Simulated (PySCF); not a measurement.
PySCF input (M06-2X/def2-TZVPD):

```python
from pyscf import gto, scf, dft

mol = gto.M(
    atom='''
    Ca   -0.00000000   -0.00000000   -0.58396168
    F     0.00000000    0.00000000    1.29769263
    ''',
    basis='def2-tzvpd',
    charge=1,
    spin=2,
    symmetry='C2v',
    verbose=4,
)

mf = dft.UKS(mol, xc='m062x').density_fit(auxbasis='def2-universal-jkfit')
mf.grids.level = 4
mf.conv_tol = 1e-9
mf.max_cycle = 100
mf.max_memory = 1500
mf.kernel()
if not mf.converged:
    mf = mf.newton()
    mf.kernel(mf.make_rdm1())
mf.analyze()
```

End of the output:

```
Extra cycle  E= -777.013595287688  delta_E= -1.48e-11  |g|= 1.03e-06  |ddm|= 1.69e-05
converged SCF energy = -777.013595287688  <S^2> = 2.0023503  2S+1 = 3.0015664
**** SCF Summaries ****
Total Energy =                        -777.013595287687849
Nuclear Repulsion Energy =              50.621358800809695
One-electron Energy =                -1159.502923070575207
Two-electron Energy =                  331.867968982077571
Two-electron Coulomb Energy =          378.157431843703193
DFT Exchange-Correlation Energy =      -46.289462861625623
HOMO-LUMO gap [eV] =                    -3.415679333662053
Wave-function symmetry = A1
alpha occupancy for each irrep:     A1   A2   B1   B2
                                     9    0    3    3
beta  occupancy for each irrep:     A1   A2   B1   B2
                                     7    0    3    3
**** MO energy ****
alpha MO #1 (A1 #1), energy= -146.99613276986 occ= 1
alpha MO #2 (A1 #2), energy= -25.6744311637427 occ= 1
alpha MO #3 (A1 #3), energy= -16.1044919361568 occ= 1
alpha MO #4 (B1 #1), energy= -13.2101486534853 occ= 1
alpha MO #5 (B2 #1), energy= -13.2101486534853 occ= 1
alpha MO #6 (A1 #4), energy= -13.2095151603756 occ= 1
alpha MO #7 (A1 #5), energy= -2.20645174595527 occ= 1
alpha MO #8 (A1 #6), energy= -1.73705934839688 occ= 1
alpha MO #9 (A1 #7), energy= -1.43459877675119 occ= 1
alpha MO #10 (B1 #2), energy= -1.42648597760398 occ= 1
alpha MO #11 (B2 #2), energy= -1.42648597760398 occ= 1
alpha MO #12 (A1 #8), energy= -0.993660974185872 occ= 1
alpha MO #13 (B1 #3), energy= -0.916641243160321 occ= 1
alpha MO #14 (B2 #3), energy= -0.916641243160322 occ= 1
alpha MO #15 (A1 #9), energy= -0.380416295464684 occ= 1
alpha MO #16 (B1 #4), energy= -0.18280567972892 occ= 0
alpha MO #17 (B2 #4), energy= -0.182805679728922 occ= 0
alpha MO #18 (A1 #10), energy= -0.179880585685035 occ= 0
alpha MO #19 (A1 #11), energy= -0.174558112435769 occ= 0
alpha MO #20 (A2 #1), energy= -0.174553048240778 occ= 0
alpha MO #21 (B1 #5), energy= -0.16439077735404 occ= 0
alpha MO #22 (B2 #5), energy= -0.164390777354042 occ= 0
alpha MO #23 (A1 #12), energy= -0.120505382525246 occ= 0
alpha MO #24 (A1 #13), energy= -0.0561151514331891 occ= 0
alpha MO #25 (B1 #6), energy= -0.0423295822304031 occ= 0
alpha MO #26 (B2 #6), energy= -0.0423295822303995 occ= 0
alpha MO #27 (A1 #14), energy= -0.0371223706229743 occ= 0
alpha MO #28 (B1 #7), energy= -0.0188581830264862 occ= 0
alpha MO #29 (B2 #7), energy= -0.018858183026488 occ= 0
alpha MO #30 (A1 #15), energy= -0.00258926256019588 occ= 0
alpha MO #31 (A1 #16), energy= 0.0501195654195168 occ= 0
alpha MO #32 (A2 #2), energy= 0.0501198799102067 occ= 0
alpha MO #33 (A1 #17), energy= 0.0729453407767243 occ= 0
alpha MO #34 (B1 #8), energy= 0.0815662774747059 occ= 0
alpha MO #35 (B2 #8), energy= 0.0815662774747006 occ= 0
alpha MO #36 (A1 #18), energy= 0.180099193619412 occ= 0
alpha MO #37 (A2 #3), energy= 0.293583813876562 occ= 0
alpha MO #38 (A1 #19), energy= 0.29360001755505 occ= 0
alpha MO #39 (B1 #9), energy= 0.417482220678223 occ= 0
alpha MO #40 (B2 #9), energy= 0.417482220678224 occ= 0
alpha MO #41 (A1 #20), energy= 0.425730627862777 occ= 0
alpha MO #42 (B1 #10), energy= 0.496706371186489 occ= 0
alpha MO #43 (B2 #10), energy= 0.496706371186487 occ= 0
alpha MO #44 (A1 #21), energy= 0.619297435718956 occ= 0
alpha MO #45 (B1 #11), energy= 0.735816310984771 occ= 0
alpha MO #46 (B2 #11), energy= 0.73581631098479 occ= 0
alpha MO #47 (A1 #22), energy= 0.81071899725492 occ= 0
alpha MO #48 (A1 #23), energy= 0.849507013109678 occ= 0
alpha MO #49 (A1 #24), energy= 1.17214758384686 occ= 0
alpha MO #50 (A2 #4), energy= 1.17215252940448 occ= 0
alpha MO #51 (B1 #12), energy= 1.26359832581175 occ= 0
alpha MO #52 (B2 #12), energy= 1.26359832581176 occ= 0
alpha MO #53 (A1 #25), energy= 1.29423827202231 occ= 0
alpha MO #54 (A1 #26), energy= 1.53135013095185 occ= 0
alpha MO #55 (A2 #5), energy= 1.95259250748573 occ= 0
alpha MO #56 (A1 #27), energy= 1.95266817296375 occ= 0
alpha MO #57 (B1 #13), energy= 1.95905353574127 occ= 0
alpha MO #58 (B2 #13), energy= 1.95905353574127 occ= 0
alpha MO #59 (A1 #28), energy= 2.23403719300563 occ= 0
alpha MO #60 (B1 #14), energy= 3.00728855255389 occ= 0
alpha MO #61 (B2 #14), energy= 3.00728855255389 occ= 0
alpha MO #62 (A1 #29), energy= 3.1128666664088 occ= 0
alpha MO #63 (A1 #30), energy= 3.67281014487604 occ= 0
alpha MO #64 (B1 #15), energy= 6.48563136821562 occ= 0
alpha MO #65 (B2 #15), energy= 6.48563136821561 occ= 0
alpha MO #66 (A2 #6), energy= 6.49220537995212 occ= 0
alpha MO #67 (A1 #31), energy= 6.49294023762071 occ= 0
alpha MO #68 (B1 #16), energy= 6.5480168593641 occ= 0
alpha MO #69 (B2 #16), energy= 6.5480168593641 occ= 0
alpha MO #70 (A1 #32), energy= 6.56144629229305 occ= 0
alpha MO #71 (B1 #17), energy= 8.03319484915649 occ= 0
alpha MO #72 (B2 #17), energy= 8.0331948491565 occ= 0
alpha MO #73 (A1 #33), energy= 8.07238764912086 occ= 0
alpha MO #74 (A2 #7), energy= 8.07289423174295 occ= 0
alpha MO #75 (A1 #34), energy= 8.11034355583857 occ= 0
alpha MO #76 (A1 #35), energy= 56.6488798635671 occ= 0
beta  MO #1 (A1 #1), energy= -146.993012655713 occ= 1
beta  MO #2 (A1 #2), energy= -25.6511417624166 occ= 1
beta  MO #3 (A1 #3), energy= -16.1010058026025 occ= 1
beta  MO #4 (B1 #1), energy= -13.208255638903 occ= 1
beta  MO #5 (B2 #1), energy= -13.2082556389031 occ= 1
beta  MO #6 (A1 #4), energy= -13.2057888531347 occ= 1
beta  MO #7 (A1 #5), energy= -2.19573007294593 occ= 1
beta  MO #8 (A1 #6), energy= -1.638965839063 occ= 1
beta  MO #9 (B1 #2), energy= -1.42446002451168 occ= 1
beta  MO #10 (B2 #2), energy= -1.42446002451168 occ= 1
beta  MO #11 (A1 #7), energy= -1.40809156686232 occ= 1
beta  MO #12 (B1 #3), energy= -0.876617629508987 occ= 1
beta  MO #13 (B2 #3), energy= -0.876617629508985 occ= 1
beta  MO #14 (A1 #8), energy= -0.505940196788622 occ= 0
beta  MO #15 (A1 #9), energy= -0.248818684466592 occ= 0
beta  MO #16 (A2 #1), energy= -0.171256401018595 occ= 0
beta  MO #17 (A1 #10), energy= -0.171250361590254 occ= 0
beta  MO #18 (B1 #4), energy= -0.161157279409423 occ= 0
beta  MO #19 (B2 #4), energy= -0.161157279409426 occ= 0
beta  MO #20 (A1 #11), energy= -0.118603732056459 occ= 0
beta  MO #21 (B1 #5), energy= -0.105862604854062 occ= 0
beta  MO #22 (B2 #5), energy= -0.105862604854064 occ= 0
beta  MO #23 (A1 #12), energy= -0.0966133966696932 occ= 0
beta  MO #24 (B1 #6), energy= 0.00255869384897167 occ= 0
beta  MO #25 (B2 #6), energy= 0.00255869384897345 occ= 0
beta  MO #26 (A1 #13), energy= 0.0192253240855281 occ= 0
[...]
```

This state (charge 1, triplet) is run at the relaxed geometry of the species with charge 1 and multiplicity 1, and is a spin state other than that species' own.
